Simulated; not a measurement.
Results of a calculation; reference values are marked as such.
Species: At2+. Configuration: [Xe] 4f14 5d9 6s2 6p3 6d1 (not the ground configuration). Level of theory: Dirac Kohn-Sham, PBE, spin-unpolarised, spherical densities, point nucleus; open shells fill j = l - 1/2 first (a radial shooting solver on a logarithmic mesh with Libxc functionals).

Unscreened Slater integrals over Kohn-Sham orbitals (hartree). Large and small components are both included. Empty in this configuration: 7s1/2.

integral            value
F0(6d3/2,6d3/2)   0.26546
F2(6d3/2,6d3/2)   0.14290
F0(6d3/2,6p3/2)   0.30640
F2(6d3/2,6p3/2)   0.14694
G1(6d3/2,6p3/2)   0.16046
G3(6d3/2,6p3/2)   0.10086
F0(6d3/2,6p1/2)   0.31381
G1(6d3/2,6p1/2)   0.13054
F0(6d3/2,6s1/2)   0.32154
G2(6d3/2,6s1/2)  0.072166
F0(6d3/2,7s1/2)   0.23281
G2(6d3/2,7s1/2)  0.090709
F0(6p3/2,6p3/2)   0.38755
F2(6p3/2,6p3/2)   0.21249
F0(6p3/2,6p1/2)   0.40652
G2(6p3/2,6p1/2)   0.21484
F0(6p3/2,6s1/2)   0.42751
G1(6p3/2,6s1/2)   0.25688
F0(6p3/2,7s1/2)   0.25518
G1(6p3/2,7s1/2)  0.034149
F0(6p1/2,6p1/2)   0.42998
F0(6p1/2,6s1/2)   0.45664
G1(6p1/2,6s1/2)   0.30983
F0(6p1/2,7s1/2)   0.25946
G1(6p1/2,7s1/2)  0.023790
F0(6s1/2,6s1/2)   0.49081
F0(6s1/2,7s1/2)   0.26429
G0(6s1/2,7s1/2)  0.013890
F0(7s1/2,7s1/2)   0.21380

The calculation behind this took 0.31 s (wall time) on one thread (processor not recorded).
